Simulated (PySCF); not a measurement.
PySCF input for 4-sulfanylbutanal (C4H8OS), SMILES O=CCCCS, CAM-B3LYP/def2-TZVP. The structure is a stationary point at PBE-D3(BJ)/def2-SVP. One conformer was computed; it need not be the lowest.

```python
import numpy as np
from pyscf import gto, scf, dft, lo
from pyscf.data import radii
from pyscf.prop.polarizability import rks as pol

mol = gto.M(
    atom='''
    O     3.11380041   -0.50755712    0.80518074
    C     2.39067914   -0.26962362   -0.13898683
    C     0.89821414   -0.51502054   -0.18338048
    C     0.11445083    0.70051359   -0.70073432
    C    -1.37585136    0.44001602   -0.92129644
    S    -2.19720079    0.03525146    0.67954065
    H     2.81308394    0.16972817   -1.10000030
    H     0.56084797   -0.84002028    0.82082087
    H     0.73569495   -1.37125494   -0.88024881
    H     0.54854043    1.03494927   -1.66909174
    H     0.23852741    1.55157982    0.00375096
    H    -1.85374469    1.34094627   -1.35562040
    H    -1.51601495   -0.40281769   -1.63040443
    H    -3.44708209   -0.12198968    0.16308601
    ''',
    basis='def2-TZVP',
    charge=0,
    spin=0,
    max_memory=1600,
    verbose=4,
)
mf = dft.RKS(mol, xc='cam-b3lyp').density_fit(auxbasis='def2-universal-jkfit')
mf.grids.level = 3
mf.conv_tol = 1e-10
mf.max_cycle = 100
mf.kernel()
mf.analyze()

# [left out here: the lines that compute and print the populations, bond orders, multipoles, ESP charges and polarizability]
```

Program output:

```
PySCF version 2.14.0

[INPUT] verbose = 4
[INPUT] num. atoms = 14
[INPUT] num. electrons = 56
[INPUT] charge = 0
[INPUT] spin (= nelec alpha-beta = 2S) = 0
[INPUT] symmetry False subgroup None
[INPUT] Mole.unit = angstrom
[INPUT] Symbol           X                Y                Z      unit          X                Y                Z       unit  Magmom
[INPUT]  1 O      3.113800410000  -0.507557120000   0.805180740000 AA    5.884229981458  -0.959143949373   1.521571079375 Bohr   0.0
[INPUT]  2 C      2.390679140000  -0.269623620000  -0.138986830000 AA    4.517728826311  -0.509514798514  -0.262647043621 Bohr   0.0
[INPUT]  3 C      0.898214140000  -0.515020540000  -0.183380480000 AA    1.697378725812  -0.973247769126  -0.346538883791 Bohr   0.0
[INPUT]  4 C      0.114450830000   0.700513590000  -0.700734320000 AA    0.216280723429   1.323778831636  -1.324195950883 Bohr   0.0
[INPUT]  5 C     -1.375851360000   0.440016020000  -0.921296440000 AA   -2.599982258510   0.831509768221  -1.740997951137 Bohr   0.0
[INPUT]  6 S     -2.197200790000   0.035251460000   0.679540650000 AA   -4.152107733778   0.066615604891   1.284145719009 Bohr   0.0
[INPUT]  7 H      2.813083940000   0.169728170000  -1.100000300000 AA    5.315958212012   0.320739756924  -2.078699303939 Bohr   0.0
[INPUT]  8 H      0.560847970000  -0.840020280000   0.820820870000 AA    1.059849060818  -1.587408268280   1.551126641627 Bohr   0.0
[INPUT]  9 H      0.735694950000  -1.371254940000  -0.880248810000 AA    1.390261966726  -2.591296283557  -1.663429172374 Bohr   0.0
[INPUT] 10 H      0.548540430000   1.034949270000  -1.669091740000 AA    1.036591180951   1.955770673119  -3.154126265374 Bohr   0.0
[INPUT] 11 H      0.238527410000   1.551579820000   0.003750960000 AA    0.450751478102   2.932060920202   0.007088287104 Bohr   0.0
[INPUT] 12 H     -1.853744690000   1.340946270000  -1.355620400000 AA   -3.503069768967   2.534021198057  -2.561751284873 Bohr   0.0
[INPUT] 13 H     -1.516014950000  -0.402817690000  -1.630404430000 AA   -2.864853056246  -0.761215112230  -3.081017844978 Bohr   0.0
[INPUT] 14 H     -3.447082090000  -0.121989680000   0.163086010000 AA   -6.514041078993  -0.230527085223   0.308187893648 Bohr   0.0

nuclear repulsion = 275.039508915744
number of shells = 100
number of NR pGTOs = 357
number of NR cGTOs = 240
basis = def2-TZVP
ecp = {}


[settings echo left out]
init E= -631.113599444309
  HOMO = -0.286544037895579  LUMO = -0.0819664022879678  gap/eV = 5.56684
cycle= 1 E= -630.486591079437  delta_E= 0.627  |g|= 0.839  |ddm|= 2.69
  HOMO = -0.171687807216379  LUMO = 0.0327017738326489  gap/eV = 5.56172
cycle= 2 E= -630.213114089477  delta_E= 0.273  |g|= 1.52  |ddm|=  3.2
  HOMO = -0.296462555382781  LUMO = 0.00793545996418852  gap/eV = 8.28309
cycle= 3 E= -630.633109538046  delta_E= -0.42  |g|= 0.0795  |ddm|= 2.42
  HOMO = -0.311676042269011  LUMO = 0.00864354411170042  gap/eV = 8.71634
cycle= 4 E= -630.634299904252  delta_E= -0.00119  |g|= 0.0516  |ddm|= 0.14
  HOMO = -0.307621786107412  LUMO = 0.0120998053673471  gap/eV = 8.70007
cycle= 5 E= -630.634908118024  delta_E= -0.000608  |g|= 0.00883  |ddm|= 0.0459
  HOMO = -0.306996889484219  LUMO = 0.0125298251742184  gap/eV = 8.69476
cycle= 6 E= -630.634928128319  delta_E= -2e-05  |g|= 0.00297  |ddm|= 0.0176
  HOMO = -0.307311805897748  LUMO = 0.0122701176131732  gap/eV = 8.69627
cycle= 7 E= -630.634930530304  delta_E= -2.4e-06  |g|= 0.00103  |ddm|= 0.00776
  HOMO = -0.307224490076579  LUMO = 0.0122661485562686  gap/eV = 8.69378
cycle= 8 E= -630.634930826105  delta_E= -2.96e-07  |g|= 0.00025  |ddm|= 0.00273
  HOMO = -0.30724035897401  LUMO = 0.0122651151984349  gap/eV = 8.69419
cycle= 9 E= -630.634930842654  delta_E= -1.65e-08  |g|= 9.84e-05  |ddm|= 0.000618
  HOMO = -0.307242492270076  LUMO = 0.0122650841966521  gap/eV = 8.69424
cycle= 10 E= -630.634930845003  delta_E= -2.35e-09  |g|= 3.15e-05  |ddm|= 0.000215
  HOMO = -0.307240189279282  LUMO = 0.012266250344019  gap/eV = 8.69421
cycle= 11 E= -630.634930845245  delta_E= -2.42e-10  |g|= 4.14e-06  |ddm|= 4.1e-05
  HOMO = -0.307240007181291  LUMO = 0.0122661859778451  gap/eV = 8.69421
cycle= 12 E= -630.634930845251  delta_E= -6.37e-12  |g|= 2.25e-06  |ddm|= 8.32e-06
  HOMO = -0.307240085697533  LUMO = 0.0122660704379175  gap/eV = 8.69421
Extra cycle  E= -630.634930845252  delta_E= -1.14e-12  |g|= 2.22e-06  |ddm|= 3.76e-06
converged SCF energy = -630.634930845252
**** SCF Summaries ****
Total Energy =                        -630.634930845252370
Nuclear Repulsion Energy =             275.039508915744477
One-electron Energy =                -1410.034788062094322
Two-electron Energy =                  504.360348301097474
Two-electron Coulomb Energy =          563.172390864330396
DFT Exchange-Correlation Energy =      -58.812042563232907
HOMO-LUMO gap [eV] =                     8.694205350368128
**** MO energy ****
MO #1   energy= -88.9302187841528  occ= 2
MO #2   energy= -19.2066040491529  occ= 2
[...]
pop of  2 C 4dxy          0.00021
pop of  2 C 4dyz          0.00020
pop of  2 C 4dz^2         0.00018
pop of  2 C 4dxz          0.00050
pop of  2 C 4dx2-y2       0.00041
pop of  2 C 4f-3          0.00015
pop of  2 C 4f-2          0.00011
pop of  2 C 4f-1          0.00042
pop of  2 C 4f+0          0.00032
pop of  2 C 4f+1          0.00047
pop of  2 C 4f+2          0.00028
pop of  2 C 4f+3          0.00042
pop of  3 C 1s            1.99989
pop of  3 C 2s            1.00149
pop of  3 C 3s            0.00173
pop of  3 C 4s            0.00043
pop of  3 C 5s            0.00002
pop of  3 C 2px           1.00007
pop of  3 C 2py           1.05222
pop of  3 C 2pz           1.10732
pop of  3 C 3px           0.00251
pop of  3 C 3py           0.00227
pop of  3 C 3pz           0.00213
pop of  3 C 4px           0.00043
pop of  3 C 4py           0.00035
pop of  3 C 4pz           0.00034
pop of  3 C 3dxy          0.00070
pop of  3 C 3dyz          0.00129
pop of  3 C 3dz^2         0.00096
pop of  3 C 3dxz          0.00048
pop of  3 C 3dx2-y2       0.00089
pop of  3 C 4dxy          0.00021
pop of  3 C 4dyz          0.00029
pop of  3 C 4dz^2         0.00016
pop of  3 C 4dxz          0.00027
pop of  3 C 4dx2-y2       0.00034
pop of  3 C 4f-3          0.00014
pop of  3 C 4f-2          0.00016
pop of  3 C 4f-1          0.00037
pop of  3 C 4f+0          0.00019
pop of  3 C 4f+1          0.00030
pop of  3 C 4f+2          0.00037
pop of  3 C 4f+3          0.00033
pop of  4 C 1s            1.99989
pop of  4 C 2s            1.04667
pop of  4 C 3s            0.00225
pop of  4 C 4s            0.00104
pop of  4 C 5s            0.00005
pop of  4 C 2px           1.02845
pop of  4 C 2py           1.12841
pop of  4 C 2pz           1.00808
pop of  4 C 3px           0.00209
pop of  4 C 3py           0.00207
pop of  4 C 3pz           0.00217
pop of  4 C 4px           0.00038
pop of  4 C 4py           0.00027
pop of  4 C 4pz           0.00047
pop of  4 C 3dxy          0.00095
pop of  4 C 3dyz          0.00206
pop of  4 C 3dz^2         0.00166
pop of  4 C 3dxz          0.00142
pop of  4 C 3dx2-y2       0.00149
pop of  4 C 4dxy          0.00025
pop of  4 C 4dyz          0.00025
pop of  4 C 4dz^2         0.00011
pop of  4 C 4dxz          0.00018
pop of  4 C 4dx2-y2       0.00016
pop of  4 C 4f-3          0.00008
pop of  4 C 4f-2          0.00016
pop of  4 C 4f-1          0.00031
pop of  4 C 4f+0          0.00022
pop of  4 C 4f+1          0.00039
pop of  4 C 4f+2          0.00065
pop of  4 C 4f+3          0.00041
pop of  5 S 1s            1.99999
pop of  5 S 2s            1.99967
pop of  5 S 3s            1.71870
pop of  5 S 4s            0.00355
pop of  5 S 5s            0.00018
pop of  5 S 2px           1.99983
pop of  5 S 2py           1.99991
pop of  5 S 2pz           1.99985
pop of  5 S 3px           1.09190
pop of  5 S 3py           1.92360
pop of  5 S 3pz           1.31897
pop of  5 S 4px           0.00834
pop of  5 S 4py           0.00423
pop of  5 S 4pz           0.00234
pop of  5 S 5px           0.00077
pop of  5 S 5py           0.00021
pop of  5 S 5pz           0.00036
pop of  5 S 6px           0.00013
pop of  5 S 6py           0.00036
pop of  5 S 6pz           0.00010
pop of  5 S 3dxy          0.00117
pop of  5 S 3dyz          0.00292
pop of  5 S 3dz^2         0.00633
pop of  5 S 3dxz          0.00843
pop of  5 S 3dx2-y2       0.00652
pop of  5 S 4dxy          0.00009
pop of  5 S 4dyz          0.00020
pop of  5 S 4dz^2         0.00064
pop of  5 S 4dxz          0.00052
pop of  5 S 4dx2-y2       0.00033
pop of  5 S 4f-3          0.00030
pop of  5 S 4f-2          0.00009
pop of  5 S 4f-1          0.00013
pop of  5 S 4f+0          0.00002
pop of  5 S 4f+1          0.00014
pop of  5 S 4f+2          0.00046
pop of  5 S 4f+3          0.00038
pop of  6 H 1s            0.92910
pop of  6 H 2s            0.00512
pop of  6 H 3s            0.00275
pop of  6 H 2px           0.00064
pop of  6 H 2py           0.00018
pop of  6 H 2pz           0.00075
pop of  7 H 1s            0.86412
pop of  7 H 2s            0.00511
pop of  7 H 3s            0.00250
pop of  7 H 2px           0.00012
pop of  7 H 2py           0.00011
pop of  7 H 2pz           0.00063
pop of  8 H 1s            0.87354
pop of  8 H 2s            0.00362
pop of  8 H 3s            0.00216
pop of  8 H 2px           0.00011
pop of  8 H 2py           0.00055
pop of  8 H 2pz           0.00023
pop of  9 H 1s            0.88886
pop of  9 H 2s            0.00350
pop of  9 H 3s            0.00214
pop of  9 H 2px           0.00017
pop of  9 H 2py           0.00014
pop of  9 H 2pz           0.00055
pop of  10 H 1s           0.88483
pop of  10 H 2s           0.00381
pop of  10 H 3s           0.00230
pop of  10 H 2px          0.00006
pop of  10 H 2py          0.00050
pop of  10 H 2pz          0.00031
pop of  11 H 1s           0.87441
pop of  11 H 2s           0.00391
pop of  11 H 3s           0.00245
pop of  11 H 2px          0.00030
pop of  11 H 2py          0.00051
pop of  11 H 2pz          0.00015
pop of  12 H 1s           0.88264
pop of  12 H 2s           0.00366
pop of  12 H 3s           0.00241
pop of  12 H 2px          0.00013
pop of  12 H 2py          0.00051
pop of  12 H 2pz          0.00034
pop of  13 H 1s           0.89662
pop of  13 H 2s           0.00703
pop of  13 H 3s           0.00109
pop of  13 H 2px          0.00355
pop of  13 H 2py          0.00098
pop of  13 H 2pz          0.00091
 [note: PySCF takes these on meta-Lowdin orbitals]
 ** Mulliken atomic charges  **
charge of    0O =     -0.39225
charge of    1C =      0.29915
charge of    2C =     -0.23345
charge of    3C =     -0.17868
charge of    4C =     -0.23303
charge of    5S =     -0.10166
charge of    6H =      0.06146
charge of    7H =      0.12741
charge of    8H =      0.11979
charge of    9H =      0.10464
charge of   10H =      0.10819
charge of   11H =      0.11828
charge of   12H =      0.11032
charge of   13H =      0.08981
Dipole moment(X, Y, Z, Debye): -2.26270,  0.67821, -3.42924
Mulliken charges [-0.2533  0.0895 -0.1522 -0.2507 -0.1947 -0.1971  0.0671  0.1361  0.1155
  0.1149  0.1334  0.1361  0.1244  0.1311] spin [0. 0. 0. 0. 0. 0. 0. 0. 0. 0. 0. 0. 0. 0.]
lowdin charges [ 0.1071 -0.2861 -0.2659 -0.3006 -0.4725  0.2197  0.113   0.1484  0.1562
  0.1435  0.1448  0.127   0.1251  0.0402] spin [0. 0. 0. 0. 0. 0. 0. 0. 0. 0. 0. 0. 0. 0.]
meta_lowdin charges [-0.3923  0.2991 -0.2334 -0.1787 -0.233  -0.1017  0.0615  0.1274  0.1198
  0.1046  0.1082  0.1183  0.1103  0.0898] spin [0. 0. 0. 0. 0. 0. 0. 0. 0. 0. 0. 0. 0. 0.]
IAO charges [-0.3972  0.2893 -0.299  -0.2379 -0.3113 -0.0717  0.0838  0.1576  0.1477
  0.1329  0.1374  0.1472  0.1383  0.0829] spin [0. 0. 0. 0. 0. 0. 0. 0. 0. 0. 0. 0. 0. 0.]
bond order O1-C2: Mayer 2.157, Wiberg (Lowdin) 2.776
bond order O1-C3: Mayer -0.073, Wiberg (Lowdin) 0.179
bond order C2-C3: Mayer 0.911, Wiberg (Lowdin) 1.250
bond order C2-C4: Mayer 0.012, Wiberg (Lowdin) 0.158
bond order C3-C4: Mayer 0.934, Wiberg (Lowdin) 1.202
bond order C3-C5: Mayer -0.009, Wiberg (Lowdin) 0.141
bond order C4-C5: Mayer 0.978, Wiberg (Lowdin) 1.275
bond order C4-S6: Mayer -0.024, Wiberg (Lowdin) 0.135
bond order C5-S6: Mayer 1.082, Wiberg (Lowdin) 1.442
bond order C2-H7: Mayer 0.965, Wiberg (Lowdin) 0.863
bond order C3-H8: Mayer 0.944, Wiberg (Lowdin) 0.837
bond order C3-H9: Mayer 0.945, Wiberg (Lowdin) 0.817
bond order C4-H10: Mayer 0.966, Wiberg (Lowdin) 0.836
bond order C4-H11: Mayer 0.965, Wiberg (Lowdin) 0.843
bond order C5-H12: Mayer 0.969, Wiberg (Lowdin) 0.882
bond order C5-H13: Mayer 0.962, Wiberg (Lowdin) 0.880
bond order S6-H14: Mayer 0.970, Wiberg (Lowdin) 1.029
dipole / D [-2.2627  0.6782 -3.4292] traceless quadrupole (Buckingham) / D A [[-6.44    3.2977 -4.581 ]
 [ 3.2977  3.3632  0.7231]
 [-4.581   0.7231  3.0767]]
ESP charges [-0.4415  0.3632 -0.1193  0.1007 -0.3588 -0.304   0.0084  0.1109  0.0626
  0.0091  0.0683  0.1515  0.1495  0.1995]
Isotropic polarizability 69.727135967
Polarizability anisotropy 24.736917605
 [note: both in bohr^3; PySCF takes this anisotropy from the diagonal elements only, so it depends on the axes and lies below the rotation-invariant value of the full tensor]
```

Self-consistency was reached.
